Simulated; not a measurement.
# Reading a saddle point

A first-order saddle point of Si₅H₁₃I, closed shell, PBE0-D4/def2-TZVP, with one imaginary mode of 374i cm⁻¹:

Si1  (0.934, -1.811, 0.880)
I2  (3.492, -0.645, -0.378)
H3  (1.291, -0.379, 0.135)
Si4  (-0.215, 0.344, -0.111)
Si5  (0.996, 2.167, -0.963)
Si6  (-1.425, 0.788, 1.845)
Si7  (-1.327, -0.881, -1.765)
H8  (-0.496, -1.951, 1.335)
H9  (1.146, -2.852, -0.139)
H10  (1.742, -1.753, 2.109)
H11  (-0.043, 3.215, -1.189)
H12  (1.633, 1.814, -2.250)
H13  (1.961, 2.642, 0.054)
H14  (-2.584, -0.133, 1.943)
H15  (-0.523, 0.595, 3.010)
H16  (-1.899, 2.196, 1.807)
H17  (-0.347, -1.280, -2.805)
H18  (-1.969, -2.078, -1.163)
H19  (-2.367, 0.002, -2.356)
(Å)

Program: an electronic-structure code. Basis: def2-TZVPP and def2-QZVPP. Cores are frozen in the correlated methods. Filled d shells of the heavier atoms are correlated. Core potentials replace the inner electrons of the atoms past krypton. The def2 sets are not built for correlating such inner shells, so the correlated values are less sure here. Extrapolation: Hartree–Fock as exp(−7.88 √X), correlation as X^−2.97.

Which contacts change along the imaginary mode, and what lies on either side? (Judge from chemistry; the calculation decides.)

The calculation gives: The step is Si₄H₁₀ ([SiH3][SiH]([SiH3])[SiH3]) + SiH₃I ([SiH3][I]) → Si₅H₁₂ ([SiH3][Si]([SiH3])([SiH3])[SiH3]) + HI, with the molecules in contact on both sides. Shortening one way: Si1–Si4, I2–H3; lengthening the same way: Si1–I2, H3–Si4.
| pair | one side (Å) | saddle (Å) | other side (Å) |
| --- | --- | --- | --- |
| Si1–Si4 | 4.39 | 2.64 | 2.34 |
| I2–H3 | 3.53 | 2.28 | 1.61 |
| Si1–I2 | 2.44 | 3.08 | 4.10 |
| H3–Si4 | 1.49 | 1.69 | 5.40 |

Which side is lower, and how far does the saddle lie above each? (Judge from chemistry; the value comes from the calculation.)

Computed: The side with Si1–I2, H3–Si4 short is lower by 16.40 kcal/mol; the saddle lies 46.57 kcal/mol above it and 30.16 kcal/mol above the other (CCSD(T) at an estimated basis limit (MP2 extrapolated from triple and quadruple zeta, plus CCSD(T) − MP2 in triple zeta); electronic energies).

The T1 diagnostic stays at or below 0.015.

Labels in which every atom is bracketed show which atoms are joined, not bond orders.

For scale, one of the runs: CCSD(T)/def2-TZVPP, 442 basis functions, launched by `dft run in.yaml --threads 4 --pin off --events-out ev --progress --plain --max-ram 41984MiB --backend cuda --devices 0, --max-vram 37GiB`. Hardware: 4 CPU threads of an AMD EPYC 7R13 and a share of one NVIDIA H100, shared host. Wall time 25 s; peak host memory 1.2 GiB.
